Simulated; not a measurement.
C₂H₅AlClF from Hartree–Fock to CCSD(T)

Cartesian coordinates in Å:
```
C 0.8324 -1.0599 -0.4910
C -0.1208 0.0786 -0.5206
F -0.5793 0.2703 -1.7576
Al -0.5610 1.3766 0.9305
Cl -1.7852 -0.5706 0.5694
H 1.0902 -1.3240 0.5333
H 0.4507 -1.9336 -1.0237
H 1.7407 -0.7156 -0.9989
H 0.3196 1.2196 2.2365
H -1.3873 2.6585 0.5220
```

Charge 0, multiplicity 1. The bonds changed during the relaxation, so this is another structure than the one it started from. The structure was optimised at the PBE0-D4/def2-TZVP level. Frozen core, restricted reference, the Gaussian-basis code of the program. CBS rows extrapolate triple and quadruple zeta; past MP2 they add the triple-zeta difference.

| basis | HF (Eh) | MP2 corr. | CCSD corr. | (T) | CCSD(T) total |
| --- | --- | --- | --- | --- | --- |
| def2-SVP | -879.12533 | -0.66022 | -0.71246 | ? | ? |
| def2-TZVPP | -879.58133 | -0.85905 | ? | -0.03596 | ? |
| def2-QZVPP | ? | ? | – | – | – |
| CBS(def2) | -879.61308 | -0.98465 | -1.03305 | as TZ | -880.68209 |

**Question.** Fill in the withheld values. (An estimate is asked.)

**Answer.** Computed: def2-SVP (T): -0.01929; def2-SVP CCSD(T) total: -879.85708; def2-TZVPP CCSD corr.: -0.90746; def2-TZVPP CCSD(T) total: -880.52475; def2-QZVPP HF (Eh): -879.60924; def2-QZVPP MP2 corr.: -0.93120.

Wall-clock times of runs on this molecule (10 atoms): PBE0-D4/def2-SVP single point, 1.1 s; PBE0-D4/def2-TZVPP single point, 3.3 s; PBE0-D4/def2-QZVPP single point, 8.5 s; MP2/def2-QZVPP single point, 22 s; CCSD(T)/def2-TZVPP single point, 2.3 min; PBE0-D4/def2-TZVP vibrational analysis, 2.4 min. They ran on 4 threads of Arm Neoverse V1. The hosts were shared, and the program was a development build.
